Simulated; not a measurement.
Reaction (ligand exchange at the In–I bond): `[CH3][In]([Cl])[I]` + NH₃ → `[CH3][In]([NH2])[Cl]` + HI

Computed with an electronic-structure code on PBE0-D4/def2-TZVP structures; ΔE is electronic, products minus reactants. CCSD(T)/CBS adds triple-zeta CCSD(T) − MP2 to the extrapolated MP2 energy (def2 sets, frozen cores). This one scheme is used for every species. DFT in def2-TZVPP. HSE06 is defined as in plane-wave codes. Elements past krypton have def2 core potentials. For I, In outer-core shells are correlated without core-valence functions, which leaves a few kJ/mol of doubt a bond. Each species was taken in one conformer, which may not be the lowest.

| level | ΔE (kcal/mol) | difference from CCSD(T)/CBS |
| --- | --- | --- |
| PBE0-D4 | 34.1 | 1.0 |
| HSE06-D4 | 34.2 | 1.1 |
| CAM-B3LYP-D4 | 31.4 | -1.7 |
| ωB97M-V | 32.3 | -0.8 |
| PBE | 32.1 | -1.0 |
| r2SCAN0 | 34.6 | 1.5 |
| CCSD/def2-SVP | 33.5 | 0.4 |
| CCSD(T)/def2-SVP | 33.1 | 0.0 |
| MP2/def2-QZVPP | 33.9 | 0.8 |
| CCSD/CBS(def2) | 33.4 | 0.3 |
| CCSD(T)/CBS | 33.1 | 0 |

Largest T1 diagnostic among the species: 0.013.

Leaving LDA and LC-ωPBE aside and taking each functional with its dispersion term where it has one, the values, not all of them listed here, spread over 3.9 kcal/mol, from CAM-B3LYP-D4 to BHLYP-D4. LDA lies −1.8 kcal/mol from PBE without D4. From BLYP to BHLYP (50 % exact exchange), in def2-TZVPP and without D4, ΔE moves by +3.0 kcal/mol.

CCSD(T)/CBS has its own doubt, a few kJ/mol and more with outer-core shells, so smaller differences from it don't rank the levels.

Wall-clock times of runs on species here (2 to 9 atoms): PBE0-D4/def2-TZVPP single point (4 runs), 0.35 to 3 s each on 2 to 4 threads; B3LYP-D4/def2-TZVPP single point (4 runs), 0.4 to 5.5 s each on 2 to 4 threads; CCSD(T)/def2-QZVPP single point (2 runs), 2.6 to 10 s each on 2 threads; CCSD(T)/def2-TZVPP single point (4 runs), 0.8 s to 3.2 min each on 2 to 4 threads. They ran on AMD EPYC 7R13 or Arm Neoverse V1 (where recorded). Some hosts were shared, so the times are rough. The program was a development build.
